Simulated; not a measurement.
Results of a calculation; reference values are marked as such.
Correlation energies from several functionals, in hartree. Species: Eu2+ [Xe] 4f7; Rb [Kr] 5s1; Ir4+ [Xe] 4f14 5d5. Level of theory: non-relativistic Kohn-Sham, exchange-only LDA, spin-polarised, spherical densities, point nucleus (a radial shooting solver on a logarithmic mesh with Libxc functionals). Every spin shell is full or empty, so the densities are truly spherical. Functionals are evaluated on that one density, not self-consistently.

| functional | Eu2+ | Rb | Ir4+ |
|---|---|---|---|
| PW92 | -6.1100 | -3.3423 | -7.7134 |
| VWN5 | -6.1363 | -3.3574 | -7.7459 |
| Wigner | -3.2194 | -1.9266 | -3.8756 |
| Chachiyo | -6.0280 | -3.2947 | -7.6256 |
| PBE | -3.4872 | -1.7958 | -4.5008 |
| PBEsol | -3.9269 | -2.0525 | -5.0417 |
| LYP | -3.2030 | -1.7818 | -3.9831 |
| P86 | -3.9356 | -2.0465 | -5.0533 |
| PW91 | -3.7589 | -1.9479 | -4.8380 |
| OP (B88) | -3.1268 | -1.7189 | -3.9037 |
| SCAN | -3.5190 | -1.7974 | -4.5300 |
| B95 | -4.3093 | -2.1606 | -5.6018 |
| Tao-Mo | -3.3924 | -1.7162 | -4.3980 |

Run times: 3 timed runs behind this took 0.28 to 0.38 s of wall time each, on one thread (processor not recorded).
